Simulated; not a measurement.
A geometry optimisation was started from the structure below. [Ge5]+, start arrangement: trigonal bipyramid.

```xyz
5

Ge     1.3771     0.0000     0.0000
Ge    -0.6885     1.1926     0.0000
Ge    -0.6885    -1.1926     0.0000
Ge     0.0000     0.0000     1.9558
Ge     0.0000     0.0000    -1.9558
```
Charge +1, spin multiplicity 2.

What does the optimisation end at, by PBE0-D3(BJ)/def2-TZVP, unrestricted?

After 10 energy evaluations the energy has fallen by 222.8 kJ/mol and the atoms rearrange to a network that is three-dimensional, 6 bonds (3 Ge with 2 neighbours, 2 Ge with 3 neighbours). Against the start: No longer counted as bonds: Ge1–Ge2 (2.39 → 3.32 Å), Ge1–Ge3 (2.39 → 3.14 Å), Ge2–Ge3 (2.39 → 3.14 Å). The end point (C2v): minimum.

Final geometry:
```xyz
5

Ge     1.8929    -0.0466     0.0000
Ge    -0.9861     1.6161     0.0000
Ge    -0.8784    -1.5232     0.0000
Ge    -0.0142    -0.0232     1.6473
Ge    -0.0142    -0.0232    -1.6473
```

At the end point <S²> = 0.77. The multiplicity was held at 2; other spin states were not compared, and one may lie lower. Bonds are judged by distance (1.2 times the sum of covalent radii, 1.32 for bridging hydrogen, 1.5 where pieces are held stiffly; atoms across a flat four-ring of two O, N, S or halogen bridges, and doubly bridged s-block atoms, are not joined).
